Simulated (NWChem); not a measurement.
```csv
,SMILES,formula,geometry optimised at
A,CC1(O)CC1,C4H8O,PBE0/def2-SVP
B,B[SiH3],BSiH5,PBE0/def2-SVP
C,BP,BPH4,PBE0/def2-SVP
D,[CH3][Ga]([CH3])[F],C2H6FGa,PBE-D3(BJ)/def2-SVP
```

Q: Rank by lowest singlet excitation energy, lowest first, as NWChem gives it at CAM-B3LYP/6-31G*, TDA. Flexible species stand in one conformer each, which need not be the lowest.

A: B (4.46 eV), C (5.30 eV), D (5.78 eV), A (7.98 eV)
